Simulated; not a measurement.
Isolated molecules relaxed with PBE0-D4/def2-TZVP; ΔE leaves out vibrations. CBS: MP2 limit from def2 TZ/QZ plus the TZ coupled-cluster correction, frozen cores. This one scheme is used for every species. Functionals use def2-TZVPP. Open shells (•) are unrestricted, without spin–orbit coupling. One conformer a species, not always the lowest.

`CC(C)O[SiH](F)Cl` → `CC(C)[O]`• + `F[SiH]Cl`•  (homolysis of the O–Si bond)

```csv
level,ΔE (kJ/mol)
PBE0-D4,504.3
CCSD/def2-TZVPP,523.0
```

(1) What does CCSD(T)/CBS give? (An estimate is asked.)

Largest T1 diagnostic among the species: 0.017.

Results:

(1) Computed: +546.5 kJ/mol. The listed levels differ from it by -42.2, -23.5 kJ/mol.

In def2-TZVPP, CCSD(T) changes the Hartree–Fock value by +128.0 kJ/mol (the triples alone add +8.8 kJ/mol) and MP2 changes it by +166.5 kJ/mol; breaking electron pairs costs correlation energy, which Hartree–Fock lacks. From PBE to PBE0 (25 % exact exchange), in def2-TZVPP and without D4, ΔE moves by +12.0 kJ/mol.

CCSD(T)/CBS has its own doubt, a few kJ/mol and more with outer-core shells, so smaller differences from it don't rank the levels.

Wall-clock times of runs on species here: PBE0-D4/def2-TZVP vibrational analysis (2 runs), 25 s to 1.7 min each. They ran on 2 to 4 threads of AMD EPYC 7R13 (where recorded). Some shared hosts; development build.
